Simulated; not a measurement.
Species: Tl II. Configuration: [Xe] 4f14 5d9 6s2 7s1 (not the ground configuration). All-electron calculation, scalar-relativistic Kohn-Sham, SOGGA, spin-polarised, spherical densities, finite nucleus; open shells are filled with parallel spins first (spin-orbit coupling, left out, can overturn this in heavy ions); Fermi nuclear charge, rms radius 5.4759 fm. Program: a radial shooting solver on a logarithmic mesh with Libxc functionals.

Local quantities along the radius. ELF = 1/(1 + alpha^2) is the electron localisation function; alpha = (tau - tau_W)/tau_unif compares the Pauli kinetic energy density with that of the uniform gas (summed over spins); r v_xc is r times the local exchange-correlation potential of spin up (hartree bohr). tau is taken from the large components.

r (bohr),ELF,alpha,r v_xc
0.001648,0.999,0.02700,-0.1677
0.002269,0.999,0.03227,-0.2057
0.00315,0.998,0.04154,-0.2536
0.004373,0.997,0.05862,-0.3099
0.006022,0.992,0.09202,-0.3696
0.00836,0.972,0.1691,-0.4297
0.01151,0.887,0.3568,-0.4783
0.01598,0.597,0.8217,-0.5119
0.02219,0.340,1.392,-0.5460
0.03055,0.450,1.106,-0.6470
0.04241,0.709,0.6411,-0.8007
0.05841,0.689,0.6716,-0.8898
0.08108,0.381,1.275,-0.9017
0.1126,0.497,1.005,-1.051
0.155,0.715,0.6321,-1.220
0.2152,0.373,1.296,-1.140
0.2963,0.458,1.088,-1.277
0.4114,0.715,0.6312,-1.473
0.5711,0.428,1.157,-1.288
0.7864,0.413,1.191,-1.213
1.092,0.646,0.7404,-1.261
1.503,0.485,1.031,-1.120
2.087,0.378,1.282,-0.9141
2.897,0.156,2.330,-0.6309
3.99,0.051,4.332,-0.3847
5.539,0.985,0.1247,-0.8132
7.627,1.000,0.008240,-0.4663
10.59,1.000,0.0007746,-0.3426

On this mesh the ELF has minima near r = 0.022, 0.095, 0.25, 0.67, 3.4 bohr, which separate the shells, and maxima near 0.050 (0.74), 0.16 (0.71), 0.41 (0.72), 1.1 (0.65).

Self-consistent cycle (total energy in hartree, residual of the potential): 1: -20221.94454, 1e+01; 2: -20232.00281, 6e+00; 3: -20233.72963, 9e-01; 4: -20233.59411, 5e-01; 5: -20233.61277, 3e-02; 6: -20233.61841, 2e-02; 7: -20233.61849, 3e-03; 8: -20233.61850, 3e-03; 9: -20233.61851, 7e-04; 10: -20233.61851, 8e-06; 11: -20233.61851, 6e-06; 12: -20233.61851, 2e-06; 13: -20233.61851, 2e-07; 14: -20233.61851, 3e-08; 15: -20233.61851, 1e-08.

Time and hardware: the run behind this took 0.42 s of wall time on one thread (processor not recorded).
